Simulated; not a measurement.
Reaction (formal exchange of groups at the Si–F bond): `F[SiH]1[SiH2]S1` + `CN[CH2][AlH][NH2]` → `[NH2][AlH][SiH]1[SiH2]S1` + `CNCF`

Gas-phase electronic energies from the program, PBE0-D4/def2-TZVP geometries. CCSD(T)/CBS adds triple-zeta CCSD(T) − MP2 to the extrapolated MP2 energy (def2 sets, frozen cores). DFT in def2-TZVPP. B3LYP here is the variant with VWN-RPA as its local correlation; programs differ in this. Each species was taken in one conformer, which may not be the lowest.

```
       level  ΔE (eV)
    B3LYP-D4     1.23
     ωB97M-V     1.33
         PBE     1.04
HF/CBS(def2)     1.33
```

(1) What does CCSD(T)/CBS give? (An estimate is asked.)

Largest T1 diagnostic among the species: 0.014.

## Answers

(1) The program gave: +1.31 eV. The listed levels differ from it by -0.08, 0.02, -0.27, 0.02 eV.

From PBE to PBE0 (25 % exact exchange), in def2-TZVPP and without D4, ΔE moves by +0.06 eV.

CCSD(T)/CBS has its own doubt, a few kJ/mol and more with outer-core shells, so smaller differences from it don't rank the levels.

Wall-clock times of runs on species here (7 to 14 atoms): PBE0-D4/def2-TZVPP single point (4 runs), 2.5 to 6 s each; CCSD(T)/def2-TZVPP single point (4 runs), 45 s to 5 min each. They ran on 2 to 4 threads of various AMD EPYC and Arm Neoverse processors. The hosts were shared, so the times are rough. The program was a development build.
